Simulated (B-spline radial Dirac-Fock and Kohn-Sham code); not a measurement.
Model: independent-particle photoionisation in a Dirac-Hartree-Slater potential with a Latter tail, all multipoles, thresholds from Dirac-Fock ΔSCF. Program: a radial B-spline solver. Kinetic energies are from the vacuum level. Open shells are spread statistically over j, without multiplet splitting. Without correlation, outer binding energies are uncertain by a few eV, most for open f shells.

Q: A free atom or ion in its tabulated ground configuration is ionised with 801 eV photons and gives these photoelectron lines. Identify it and assign the lines.

```tsv
kinetic energy (eV)	relative cross section
83.20	17.2
116.5	29.1
437.6	76.7
445.5	100.0
468.5	1.7
527.0	1.3
566.2	4.9
654.4	4.5
660.1	7.0
701.4	0.43
717.3	0.10
725.1	0.35
```

A: Ra⁶⁺, [Xe] 4f14 5d10 6s2 6p2. Binding energies are hν less the kinetic energy: 4d3/2 717.8 eV, 4d5/2 684.5 eV, 4f5/2 363.4 eV, 4f7/2 355.5 eV, 5s 332.5 eV, 5p1/2 274.0 eV, 5p3/2 234.8 eV, 5d3/2 146.6 eV, 5d5/2 140.9 eV, 6s 99.64 eV, 6p1/2 83.68 eV, 6p3/2 75.95 eV.

Run: 11 s of CPU time on 1 thread of Intel(R) Xeon(R) Platinum 8488C (shared host), peak memory 0.45 GiB.

Values without a named source are computed, but for edge energies of neutral atoms, which are taken from tables.
